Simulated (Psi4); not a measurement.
H2B3O3, charge +1, singlet, at a GFN2-xTB geometry (a state made from the parent by changing its charge), with bond 7-3 at 2.0 times its length; R2SCAN/STO-3G run with Psi4.

Here is a job for Psi4.
```
memory 2 GB

molecule {
1 1
  B     0.72387614    0.90392804   -0.38344766
  O     1.41431726   -0.11865210   -0.12439755
  B     0.56999882   -1.20043782    0.33195212
  O    -0.72807142   -0.90916684    0.38566996
  B    -1.34809318    0.22880569    0.08021571
  O    -0.47623294    1.29006897   -0.37251928
  H     1.58821038   -3.21711466    0.88259524
  H    -2.48811664    0.44929637    0.13910038
}

set basis sto-3g
set dft_radial_scheme mura

energy('r2scan')
print_variables()
```

Output, abridged:

```
   => Loading Basis Set <=

    Name: STO-3G
    Role: ORBITAL
    Keyword: BASIS

         ---------------------------------------------------------
                                   SCF
               by Justin Turney, Rob Parrish, Andy Simmonett
                          and Daniel G. A. Smith
                              RKS Reference
         ---------------------------------------------------------

  ==> Geometry <==

    Molecular point group: c1
    Full point group: C1

    Geometry (in Angstrom), charge = 1, multiplicity = 1:

       Center              X                  Y                   Z               Mass
    ------------   -----------------  -----------------  -----------------  -----------------
         B            0.701530925351     0.895981168860    -0.378226493332    11.009305360000
         O            1.391972045351    -0.126598971140    -0.119176383332    15.994914619570
         B            0.547653605351    -1.208384691140     0.337173286668    11.009305360000
         O           -0.750416634649    -0.917113711140     0.390891126668    15.994914619570
         B           -1.370438394649     0.220858818860     0.085436876668    11.009305360000
         O           -0.498578154649     1.282122098860    -0.367298113332    15.994914619570
         H            1.565865165351    -3.225061531140     0.887816406668     1.007825032230
         H           -2.510461854649     0.441349498860     0.144321546668     1.007825032230

  Running in c1 symmetry.

  Rotational constants: A =      0.22844  B =      0.18110  C =      0.10102 [cm^-1]
  Rotational constants: A =   6848.54106  B =   5429.27564  C =   3028.43886 [MHz]
  Nuclear repulsion =  193.584457563735327

  Charge       = 1
  Multiplicity = 1
  Electrons    = 40
  Nalpha       = 20
  Nbeta        = 20

  ==> Algorithm <==

  SCF Algorithm Type is DF.
  DIIS enabled.
  MOM disabled.
  Fractional occupation disabled.
  Guess Type is SAD.
  Energy threshold   = 1.00e-06
  Density threshold  = 1.00e-06
  Integral threshold = 1.00e-12

  ==> Primary Basis <==

  Basis Set: STO-3G
    Blend: STO-3G
    Number of shells: 20
    Number of basis functions: 32
    Number of Cartesian functions: 32
    Spherical Harmonics?: true
    Max angular momentum: 1

  ==> DFT Potential <==

   => LibXC <=

    Version 7.1.2
    S. Lehtola, C. Steigemann, M. J. T. Oliveira, and M. A. L. Marques,  SoftwareX 7, 1–5 (2018) (10.1016/j.softx.2017.11.002)

   => Composite Functional: R2SCAN <=

    r2SCAN Meta-GGA XC Functional  (0.1021/acs.jpclett.0c02405)
    J. W. Furness, A. D. Kaplan, J. Ning, J. P. Perdew, J. Sun  J. Phys. Chem. Lett.  11, 8208–8215, 2020

    Deriv               =              1
    GGA                 =           TRUE
    Meta                =           TRUE

    Exchange Hybrid     =          FALSE
    MP2 Hybrid          =          FALSE

   => Exchange Functionals <=

    1.0000   XC_MGGA_X_R2SCAN

   => Correlation Functionals <=

    1.0000   XC_MGGA_C_R2SCAN

   => LibXC Density Thresholds  <==

    XC_MGGA_C_R2SCAN:  1.00E-15
    XC_MGGA_X_R2SCAN:  1.00E-11

   => Molecular Quadrature <=

    Radial Scheme          =           MURA
    Pruning Scheme         =           NONE
    Nuclear Scheme         =       TREUTLER

    Blocking Scheme        =         OCTREE
    BS radius alpha        =              1
    Pruning alpha          =              1
    Radial Points          =             75
    Spherical Points       =            302
    Total Points           =         170522
    Total Blocks           =           1318
    Max Points             =            256
    Max Functions          =             32
    Weights Tolerance      =       1.00E-15

   => Loading Basis Set <=

    Name: (STO-3G AUX)
    Role: JKFIT
    Keyword: DF_BASIS_SCF

  ==> Integral Setup <==

  SCF_SUBTYPE=INCORE selected. In-core MEM_DF algorithm will be used.
  Using in-core AOs.

  ==> MemDFJK: Density-Fitted J/K Matrices <==

[...]
    Schwarz Cutoff:           1E-12
    Mask sparsity (%):       1.1719
    Fitting Condition:        1E-10

   => Auxiliary Basis Set <=

  Basis Set: (STO-3G AUX)
    Blend: DEF2-UNIVERSAL-JKFIT
    Number of shells: 162
    Number of basis functions: 492
    Number of Cartesian functions: 586
    Spherical Harmonics?: true
    Max angular momentum: 4

  Minimum eigenvalue in the overlap matrix is 2.2407154621E-01.
  Reciprocal condition number of the overlap matrix is 9.1446193757E-02.
    Using symmetric orthogonalization.

  ==> Pre-Iterations <==

  SCF Guess: Superposition of Atomic Densities via on-the-fly atomic UHF (no occupation information).

   -------------------------
    Irrep   Nso     Nmo
   -------------------------
     A         32      32
   -------------------------
    Total      32      32
   -------------------------

  ==> Iterations <==

                           Total Energy        Delta E     RMS |[F,P]|

   @DF-RKS iter SAD:  -295.42378292301521   -2.95424e+02   0.00000e+00
   @DF-RKS iter   1:  -296.83860025564263   -1.41482e+00   1.29439e-02 DIIS/ADIIS
   @DF-RKS iter   2:  -296.61889731547831    2.19703e-01   1.84113e-02 DIIS/ADIIS
   @DF-RKS iter   3:  -296.92932012655359   -3.10423e-01   9.20653e-03 DIIS/ADIIS
   @DF-RKS iter   4:  -297.04846474225917   -1.19145e-01   4.19527e-03 DIIS/ADIIS
   @DF-RKS iter   5:  -297.06385094125727   -1.53862e-02   1.77574e-03 DIIS/ADIIS
   @DF-RKS iter   6:  -297.06548837879535   -1.63744e-03   1.29837e-03 DIIS/ADIIS
   @DF-RKS iter   7:  -297.06714451669166   -1.65614e-03   5.05066e-04 DIIS/ADIIS
   @DF-RKS iter   8:  -297.06738199528019   -2.37479e-04   1.88179e-04 DIIS/ADIIS
   @DF-RKS iter   9:  -297.06742806975166   -4.60745e-05   6.28278e-05 DIIS
   @DF-RKS iter  10:  -297.06743172094843   -3.65120e-06   3.16262e-05 DIIS
   @DF-RKS iter  11:  -297.06743301525819   -1.29431e-06   1.12592e-05 DIIS
   @DF-RKS iter  12:  -297.06743318708419   -1.71826e-07   7.05988e-07 DIIS
  Energy and wave function converged.

  ==> Post-Iterations <==

   Electrons on quadrature grid:
      Ntotal   =   39.9999783789 ; deviation = -2.162e-05

    Orbital Energies [Eh]
    ---------------------

    Doubly Occupied:

[...]
    Virtual:

[...]
    Final Occupation by Irrep:
              A
    DOCC [    20 ]
    NA   [    20 ]
    NB   [    20 ]

  @DF-RKS Final Energy:  -297.06743318708419

   => Energetics <=

    Nuclear Repulsion Energy =            193.5844575637353273
    One-Electron Energy =                -780.0897558881144960
    Two-Electron Energy =                 327.7740928301006988
    DFT Exchange-Correlation Energy =     -38.3362276928057355
    Empirical Dispersion Energy =           0.0000000000000000
    VV10 Nonlocal Energy =                  0.0000000000000000
    Total Energy =                       -297.0674331870841911

Computation Completed

Properties will be evaluated at   0.000000,   0.000000,   0.000000 [a0]

Properties computed using the SCF density matrix

 Multipole Moments:

 ------------------------------------------------------------------------------------
     Multipole            Electronic (a.u.)      Nuclear  (a.u.)        Total (a.u.)
 ------------------------------------------------------------------------------------

 L = 1.  Multiply by 2.5417464519 to convert [e a0] to [Debye]
 Dipole X            :          1.3128460           -0.7692092            0.5436369
 Dipole Y            :          2.4187546           -2.5211974           -0.1024429
 Dipole Z            :         -0.9537873            0.9248118           -0.0289755
 Magnitude           :                                                    0.5539632

 ------------------------------------------------------------------------------------

  Variable Map:
  ----------------------------------------------------------------------------
[...]
  Array Variable Map:
  ----------------------------------------------------------------------------
[...]
[...]
```
